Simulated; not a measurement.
Reaction (ligand exchange at the Si–N bond): `N[SiH](Cl)O[SiH3]` + CH₃OH → `CO[SiH](Cl)O[SiH3]` + NH₃

Program: an electronic-structure code. Geometries: PBE0-D4/def2-TZVP. ΔE: electronic, gas phase. CBS: MP2 limit from def2 TZ/QZ plus the TZ coupled-cluster correction, frozen cores. This one scheme is used for every species. Functionals use def2-TZVPP. B3LYP here is the variant with VWN-RPA as its local correlation; programs differ in this. One conformer a species, not always the lowest.

```tsv
level	ΔE (kJ/mol)
B3LYP-D4	-50.4
ωB97X-V	-48.4
PBE0	-42.7
HF/def2-TZVPP	-51.5
CCSD(T)/def2-TZVPP	-50.5
MP2/def2-QZVPP	-50.3
MP2/CBS(def2)	-49.6
CCSD/CBS(def2)	-49.3
```

**Question.** What does CCSD(T)/CBS give? (Best estimate.)

**Answer.** The program gave: -49.5 kJ/mol. The listed levels differ from it by -0.9, 1.1, 6.8, -2.0, -1.0, -0.8, -0.1, 0.2 kJ/mol.

Largest T1 diagnostic among the species: 0.011.

The D4 term adds −3.0 kJ/mol with B3LYP and −2.0 kJ/mol with PBE0; it sums over pairs of atoms, weighted by their polarisabilities, and B3LYP, whose exchange is more repulsive, gets the larger term.

CCSD(T)/CBS has its own doubt, a few kJ/mol and more with outer-core shells, so smaller differences from it don't rank the levels.

Wall times of runs on species here (4 to 13 atoms): PBE0-D4/def2-TZVPP single point (4 runs), 0.46 to 11 s each on 2 threads, plus one NVIDIA H100 GPU for 2 of the runs; CCSD(T)/def2-QZVPP single point (2 runs), 10 to 87 s each on 2 threads. The processor was AMD EPYC 7R13 (where recorded). Some hosts and some GPUs were shared, and the program was a development build.
